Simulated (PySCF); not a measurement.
Cost against size for one kind of job: PBE0-D3(BJ)/def2-SVP geometry optimisation, gas phase (PySCF 2.14.0); work: geometry optimisation from a GFN2-xTB start shaken at random. Hardware: Arm Neoverse V1, one thread (shared host). Other jobs ran on the host; a repeat could differ by tens of per cent or more. Peak memory is the resident size of the whole Python process, interpreter and libraries included.

| species (SMILES) | atoms | electrons | basis functions | SCF cycles | gradient evaluations | wall time | peak memory |
| --- | --- | --- | --- | --- | --- | --- | --- |
| C=CBSC | 12 | 46 | 109 | 50 | 7 | ? | ? |
| C[SiH2]O[SiH2]F | 12 | 58 | 113 | 134 | 20 | ? | ? |
| [Cl][GeH]1[CH2]C[CH2]1 | 12 | 74 | 127 | 56 | 9 | 78 s | 0.50 GiB |
| [SiH3][Se]C1CC1 | 13 | 74 | 132 | 46 | 7 | ? | ? |
| C=C(C)[SiH2][SeH] | 13 | 74 | 132 | 65 | 10 | 85 s | 0.51 GiB |
| C#CC#CB(P)Br | 10 | 82 | 135 | 57 | 8 | 67 s | 0.67 GiB |
| C#C[C@@H]1C[CH2][AlH2-][N+]1(C)C | 23 | 76 | 200 | 67 | 10 | 4.1 min | 0.97 GiB |

Q: Estimate the withheld figures.

A: `C=CBSC`: 26 s, 0.44 GiB; `C[SiH2]O[SiH2]F`: 1.7 min, 0.47 GiB; `[SiH3][Se]C1CC1`: 52 s, 0.52 GiB.

Q: With all rows, how does the wall time grow with the number of basis functions N?

A: A straight line through log(time) against log(N) has slope 2.7 between N = 109 and 200, and the rows scatter about it by a factor of about 1.6 (standard error of the fit). This is a fit to these rows, whose iteration counts differ, not the method's formal scaling.

Q: Which species took longest, and how many times the shortest run?

A: `C#C[C@@H]1C[CH2][AlH2-][N+]1(C)C`, at 4.1 min: about 9.5 times the shortest (26 s).
